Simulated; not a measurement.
The radium ion Ra+ inside a hard spherical wall (all orbitals vanish at R), configuration held at [Rn] 7s1 and not refilled when levels cross. All-electron calculation, scalar-relativistic Kohn-Sham, LDA (Slater exchange, Perdew-Wang correlation), spin-polarised, spherical densities, point nucleus; open shells are filled with parallel spins first (spin-orbit coupling, left out, can overturn this in heavy ions). Program: a radial shooting solver on a logarithmic mesh with Libxc functionals. Eigenvalues in eV for spin up, with the zero of energy where the potential of the charges vanishes at infinity; a dash marks a level that is unbound or too diffuse for the functional's potential to be trusted. A positive occupied level is held by the wall or, in an anion where self-interaction has pushed it up, behind a barrier. The pressure on the wall is -dE/dV.

R (bohr)	E (hartree)	kinetic (hartree)	e(5d)	e(6s)	e(6p)	e(7s)	e(6d, empty)	e(7p, empty)	pressure (GPa)
free	-24961.3278	28873.484	-75.029	-40.936	-22.411	-8.189	-6.508	-4.956	0
20	-24961.3278	28873.484	-75.029	-40.936	-22.411	-8.189	-6.508	-4.956	< 0.0001
12	-24961.3278	28873.485	-75.024	-40.931	-22.406	-8.184	-6.504	-4.923	0.00129
10	-24961.3271	28873.493	-74.986	-40.895	-22.372	-8.146	-6.467	-4.759	0.0213
6	-24961.2615	28873.884	-73.897	-39.899	-21.464	-5.901	-5.026	-0.018	4.72
3	-24957.5339	28890.310	-56.317	-24.578	-3.238	52.808	25.800	77.661	1710
2	-24933.7705	28977.692	-12.194	38.120	78.462	256.59	138.42	310.41	37200

Timing: 7 timed runs behind this took 0.39 to 0.48 s of wall time each (median 0.44 s), on one thread (processor not recorded).
